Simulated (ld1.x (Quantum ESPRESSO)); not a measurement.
# Plane-wave convergence, PAW potential for iron (Fe)

iron, PAW, made with ld1.x (Quantum ESPRESSO) 7.5 (LDA (PZ), scalar-relativistic). Core [Ne], reference 3s2 3p6 3d6 4s2 4p0. Waves: 3s (bound): rcut 1.10, rcutus 1.25 bohr; 4s (bound): rcut 1.10, rcutus 1.25 bohr; 3p (bound): rcut 1.45, rcutus 1.60 bohr; 4p (bound, empty): rcut 1.45, rcutus 1.60 bohr; 3d (bound): rcut 1.00, rcutus 1.30 bohr; 3d channel at 0.95 Ry: rcut 1.00, rcutus 1.30 bohr. Local part: all-electron potential smoothed inside 1.50 bohr (lloc = -2). Core correction: Bessel-smoothed model core inside 1.10 bohr. Augmentation charge: PSQ, inside the norm-conserving radii.

The pseudo-atom Hamiltonian at the reference potential is diagonalised in spherical Bessel functions j_l(qr) that vanish at 20 bohr, with q² up to the cutoff. All-electron valence levels (Ry): 3s -6.8730, 4s -0.4034, 3p -4.4045, 4p -0.1055, 3d -0.5696.

**Question.** How do the lowest levels (Ry) of each channel move with the cutoff, and are there ghosts?

**Answer.**

```
cutoff (Ry)     s #1     s #2    s #3     p #1     p #2     d #1    d #2    f #1  Σ f·Δε (mRy)
          8  -5.9550  -0.2927  0.0173  -3.5941  -0.0433   0.0588  0.1321  0.1126       10691.9
         12  -6.5012  -0.3404  0.0125  -4.1228  -0.0583   0.0576  0.1268  0.1126        6324.5
         18  -6.7752  -0.3717  0.0095  -4.3456  -0.0685   0.0503  0.1036  0.1126        4333.6
         25  -6.8459  -0.3847  0.0083  -4.3961  -0.0751  -0.0564  0.0684  0.1126        3222.8
         35  -6.8710  -0.3960  0.0073  -4.4039  -0.0870  -0.4003  0.0633  0.1126        1039.8
         45  -6.8724  -0.4012  0.0068  -4.4041  -0.1015  -0.5347  0.0627  0.1126         218.9
         55  -6.8726  -0.4031  0.0066  -4.4044  -0.1049  -0.5661  0.0626  0.1126          24.5
         70  -6.8729  -0.4034  0.0066  -4.4045  -0.1051  -0.5688  0.0625  0.1126           6.1
         90  -6.8730  -0.4035  0.0066  -4.4045  -0.1055  -0.5693  0.0625  0.1126           2.7
        110  -6.8730  -0.4035  0.0066  -4.4046  -0.1055  -0.5696  0.0625  0.1126           0.7
        140  -6.8730  -0.4035  0.0066  -4.4046  -0.1055  -0.5697  0.0625  0.1126           0.4
        400  -6.8730  -0.4035  0.0066  -4.4046  -0.1055  -0.5697  0.0625  0.1126           0.0
```

Result: no extra level below or beside the all-electron valence levels (s, p, d, f tested); 10 mRy is reached at 70 Ry and 1 mRy at 110 Ry.

Test run stopped at test 3 of 9 (negative rho).

Timing: the run behind this took 0.97 s (wall time) on one thread (processor not recorded).
